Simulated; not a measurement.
Reactions of C3H9AlO, SMILES `C[CH2][Al]([CH3])[OH]`.

Computed with an electronic-structure code on PBE0-D4/def2-TZVP structures; ΔE is electronic, products minus reactants. CBS: MP2 limit from def2 TZ/QZ plus the TZ coupled-cluster correction, frozen cores. This one scheme is used for every species, atoms too. No spin–orbit coupling; open shells (•) take unrestricted orbitals. Spin–orbit coupling would lower the free atoms: a little for Al, C, O. Each species was taken in one conformer, which may not be the lowest.

Problem. Order these by ΔE at CCSD(T)/CBS, lowest first. (Best estimate.)
A. `C[CH2][Al]([CH3])[OH]` → Al• + 3 C• + 9 H• + O•
B. `C[CH2][Al]([CH3])[OH]` → `[CH3][AlH][OH]` + ethylene
C. `C[CH2][Al]([CH3])[OH]` + H–F → `C[CH2][Al]([OH])[F]` + CH₄
D. `C[CH2][Al]([CH3])[OH]` + `BNCC` → `BN(C)CC` + `[CH3][Al]([CH3])[OH]`
E. `C[CH2][Al]([CH3])[OH]` + `CBS` → `CBSCC` + `[CH3][AlH][OH]`
F. `C[CH2][Al]([CH3])[OH]` + `C[Si](O)(F)Cl` → `CCO[Si](C)(F)Cl` + `[CH3][AlH][OH]`
G. `C[CH2][Al]([CH3])[OH]` + H₂S → `C[CH2][Al]([OH])[SH]` + CH₄

Solution. C (-47.4 kcal/mol), G (-30.0 kcal/mol), D (+2.2 kcal/mol), E (+7.2 kcal/mol), F (+15.9 kcal/mol), B (+31.6 kcal/mol), A (+1268.4 kcal/mol).

Largest T1 diagnostic: 0.018, for Al•.

Wall-clock times of runs on species here: PBE0-D4/def2-TZVP vibrational analysis (13 runs), 1.2 s to 17 min each. They ran on 2 to 4 threads of various AMD EPYC, Arm Neoverse and Intel Xeon processors (where recorded), plus one NVIDIA H100 GPU for one of the runs. Some shared hosts and GPUs; development build.
